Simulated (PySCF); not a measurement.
Ranking problems on computed properties.

All species are isolated and taken at one optimised geometry, non-relativistic unless stated. Electronic properties by PySCF.

The conformers computed, where there is a choice (atom-mapped SMILES and torsion angles):
- `[CH2:1]=[C:2]([Cl:3])[Si@@H:4]1[CH2:5][C@@H:6]1[N:7]([CH3:8])[CH3:9]`: C1–C2–Si4–C5 -158°, C5–C6–N7–C8 76°
- `[CH3:1][O:2][c:3]1[cH:4][cH:5][c:6]([F:7])[c:8]([F:9])[cH:10]1`: C1–O2–C3–C4 180°
- `[CH3:1][CH2:2][O:3][C@@H:4]([CH3:5])[SiH2:6][SiH:7]([F:8])[F:9]`: C1–C2–O3–C4 164°, C2–O3–C4–C5 74°, O3–C4–Si6–Si7 25°, C4–Si6–Si7–F8 168°
- `[CH2:1]=[CH:2][C:3](=[O:4])[c:5]1[cH:6][cH:7][cH:8][cH:9][cH:10]1`: C1–C2–C3–O4 0°, C2–C3–C5–C6 180°
- `[CH3:1][S:2][CH:3]([CH3:4])[CH3:5]`: C1–S2–C3–C4 63°
- `[CH3:1][CH2:2][CH2:3][CH2:4][SH:5]`: C1–C2–C3–C4 -179°, C2–C3–C4–S5 -179°, H–S5–C4–C3 -61°
- `[CH3:1][CH2:2][CH2:3][C@H:4]([F:5])[SiH2:6][CH2:7][Cl:8]`: C1–C2–C3–C4 -176°, C2–C3–C4–F5 65°, C3–C4–Si6–C7 -168°, C4–Si6–C7–Cl8 178°
- `[CH3:1][C@@H:2]([O:3][SiH2:4][CH2:5][SiH3:6])[CH:7]([F:8])[F:9]`: C1–C2–O3–Si4 -161°, C2–O3–Si4–C5 168°, O3–Si4–C5–Si6 -175°, C1–C2–C7–F8 51°

The conformers of `C=CCP(CC#N)CCP`, `C=C(C)P(CP)CCC#N` and `C#C[C@@]12CC=C[C@@H]1[C@@H]2C=O` aren't listed.

Question: Rank by HOMO–LUMO gap, lowest first (PBE0/pcSseg-1 at GFN2-xTB geometries).
A. `C=C(C)P(CP)CCC#N`
B. `C=C(Cl)[Si@@H]1C[C@@H]1N(C)C`
C. `O=C(C=C)c1ccccc1`
D. `c1(F)c(cc(OC)cc1)F`
E. `C[C@H](OCC)[SiH2][SiH](F)F`
F. `C=CCP(CC#N)CCP`

Answer: B (5.16 eV), C (5.33 eV), F (5.95 eV), D (6.08 eV), A (6.57 eV), E (7.51 eV).

By how much do the two ends of that ranking differ?

By 2.35 eV, between `CCO[C@@H](C)[SiH2][SiH](F)F` and `C=C(Cl)[Si@@H]1C[C@@H]1N(C)C`.

Question: Rank by smallest rotational constant, highest first (GFN2-xTB).
A. `C(SC)(C)C`
B. `CCC[C@H](F)[SiH2]CCl`
C. `CCCCS`
D. `C=C(Cl)[Si@@H]1C[C@@H]1N(C)C`

Answer: A (2.585 GHz), C (1.279 GHz), D (0.724 GHz), B (0.457 GHz).

By how much do the two ends of that ranking differ?

By 2.128 GHz, between `CSC(C)C` and `CCC[C@H](F)[SiH2]CCl`.

Question: Rank by dipole moment, lowest first (PBE0/pcSseg-1 at GFN2-xTB geometries).
A. `C[C@@H](O[SiH2]C[SiH3])C(F)F`
B. `CCC[C@@H]([SiH2]CCl)F`
C. `CCCCS`
D. `COc1ccc(F)c(F)c1`
E. `CCO[C@@H](C)[SiH2][SiH](F)F`

Answer: A (1.69 D), C (1.93 D), B (2.41 D), D (3.03 D), E (3.97 D).

Question: Rank by HOMO energy, lowest first (PBE0/pcSseg-1 at GFN2-xTB geometries).
A. `CCO[C@@H](C)[SiH2][SiH](F)F`
B. `C#C[C@@]12CC=C[C@@H]1[C@@H]2C=O`
C. `C([C@H](O[SiH2]C[SiH3])C)(F)F`
D. `C=CCP(CC#N)CCP`
E. `Fc1cc(OC)ccc1F`
F. `C=C(C)P(CP)CCC#N`

Answer: C (-8.27 eV), A (-7.88 eV), F (-7.14 eV), B (-6.89 eV), E (-6.64 eV), D (-6.34 eV).

Give the two extremes of that set in hartree.

`C[C@@H](O[SiH2]C[SiH3])C(F)F`: -0.304 Eh; `C=CCP(CC#N)CCP`: -0.233 Eh.

Run times: 11 timed runs behind this (PBE0/pcSseg-1 NMR shielding; inputs of 15 to 23 atoms) took 13 s to 2.4 min of wall time each (median 62 s), on one thread of various AMD EPYC, Arm Neoverse and Intel Xeon processors (where recorded). Some hosts were shared with other jobs.
